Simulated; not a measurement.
Ionisation ladder of copper, from Cu3+ to Cu14+. Each ion is in the ground configuration listed by NIST, and IE = E(next ion) - E(this ion). All-electron calculation, scalar-relativistic Kohn-Sham, BLYP, spin-polarised, spherical densities, point nucleus; open shells are filled with parallel spins first. Program: a radial shooting solver on a logarithmic mesh with Libxc functionals.

| species | configuration | E (hartree) | IE, Delta-SCF (eV) | -e(HOMO) (eV) | HOMO | <r> HOMO (bohr) | IE, NIST (eV) | kind | error (eV) |
|---|---|---|---|---|---|---|---|---|---|
| Cu3+ | [Ar] 3d8 | -1652.72715 | 57.986 | 47.641 | 3d down | 0.866 | 57.38 | semi-emp. | +0.606 |
| Cu4+ | [Ar] 3d7 | -1650.59620 | 80.196 | 68.732 | 3d down | 0.816 | 80 | semi-emp. | +0.396 |
| Cu5+ | [Ar] 3d6 | -1647.64907 | 104.46 | 92.015 | 3d down | 0.775 | 103 | semi-emp. | +1.5 |
| Cu6+ | [Ar] 3d5 | -1643.81015 | 138.77 | 124.73 | 3d up | 0.723 | 139 | semi-emp. | -0.2 |
| Cu7+ | [Ar] 3d4 | -1638.71057 | 168.03 | 153.12 | 3d up | 0.694 | 166 | theory | +2.0 |
| Cu8+ | [Ar] 3d3 | -1632.53557 | 198.96 | 183.25 | 3d up | 0.668 | 198 | theory | +1.0 |
| Cu9+ | [Ar] 3d2 | -1625.22375 | 231.46 | 214.98 | 3d up | 0.646 | 232.2 | semi-emp. | -0.7 |
| Cu10+ | [Ar] 3d1 | -1616.71788 | 265.39 | 248.22 | 3d up | 0.625 | 265.3 | exp. | +0.1 |
| Cu11+ | [Ar] | -1606.96504 | 368.05 | 351.40 | 3p | 0.638 | 367 | semi-emp. | +1.0 |
| Cu12+ | [Ne] 3s2 3p5 | -1593.43958 | 401.72 | 384.90 | 3p down | 0.627 | 401.0 | semi-emp. | +0.7 |
| Cu13+ | [Ne] 3s2 3p4 | -1578.67665 | 435.59 | 418.71 | 3p down | 0.617 | 436 | semi-emp. | -0.4 |
| Cu14+ | [Ne] 3s2 3p3 | -1562.66918 | 481.13 | 462.97 | 3p up | 0.605 | 483 | semi-emp. | -2.0 |

Reference values: NIST Atomic Spectra Database (exp. = measured, semi-emp. = semi-empirical, theory = theoretical value adopted there). Errors are taken from the NIST values before rounding. The ionisation energy per charge of the ion left behind rises most, in proportion, at Cu11+ ([Ar]), from 24.126 to 30.671 eV. Against the entries that are not theoretical the mean signed error is +0.2 % and the largest +1.4 %. Open shells are spherical and high-spin; term and fine-structure splittings are not resolved.

Timing: 13 timed runs behind this took 0.07 to 2.6 s of wall time each (median 0.1 s), on one thread (processor not recorded).
